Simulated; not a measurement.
Species: Yb IV. Configuration: [Kr] 4d10 4f13 5s2 5p5.5 6p0.5 (fractional occupations, a model configuration). Calculated with a radial shooting solver on a logarithmic mesh with Libxc functionals: scalar-relativistic Kohn-Sham, r2SCAN, spin-unpolarised, spherical densities, finite nucleus; meta-GGA in the generalised Kohn-Sham scheme; Fermi nuclear charge, rms radius 5.3108 fm.

Normalised radial functions P(r) = r R(r), r in bohr:

```
   r/bohr * 5p, o 6p (the largest magnitude, 0.983, reaches the edge; | marks zero, & curves that meet)
 0.001801                             &
 0.002096                             &
 0.002441                             &
 0.002841                             &
 0.003308                             &
 0.003851                             &
 0.004483                             &
 0.005219                             o*
 0.006124                             o*
  0.00713                             o*
   0.0083                             o*
 0.009662                             |o*
  0.01125                             |o*
   0.0131                             |o*
  0.01524                             |o *
  0.01775                             |o *
  0.02066                             | o *
  0.02425                             | o  *
  0.02823                             | o   *
  0.03286                             | o   *
  0.03825                             | o   *
  0.04453                             | o   *
  0.05184                             | o   *
  0.06036                             | o  *
  0.07026                             |o *
   0.0818                             o*
  0.09599                           *o|
   0.1117                        *  o |
   0.1301                     *    o  |
   0.1514                    *     o  |
   0.1763                    *     o  |
   0.2053                       *   o |
   0.2389                            *o
   0.2782                             | o  *
   0.3238                             |   o     *
     0.38                             |    o       *
   0.4424                             |    o       *
    0.515                             |  o     *
   0.5996                             o *
    0.698                      *   o  |
   0.8126             *         o     |
    0.946      *              o       |
    1.101  *                 o        |
    1.282  *                   o      |
    1.505     *                    o  |
    1.752          *                  | o
    2.039               *             |       o
    2.374                    *        |            o
    2.763                        *    |               o
    3.217                           * |                o
    3.745                            *|               o
     4.36                             *            o
    5.076                             *        o
    5.957                             *    o
    6.934                             *  o
    8.073                             *o
    9.398                             &
    10.94                             &
```

5p: eigenvalue -61.319 eV, 3 radial nodes at r = 0.0847, 0.247, 0.621 bohr, <r> = 1.37 bohr, 90 % of the charge inside 2.00 bohr. 6p: eigenvalue -19.055 eV, 4 radial nodes at r = 0.0846, 0.246, 0.606, 1.64 bohr, <r> = 3.52 bohr, 90 % of the charge inside 4.97 bohr.

The calculation behind this took 0.14 s (wall time) on one thread (processor not recorded).
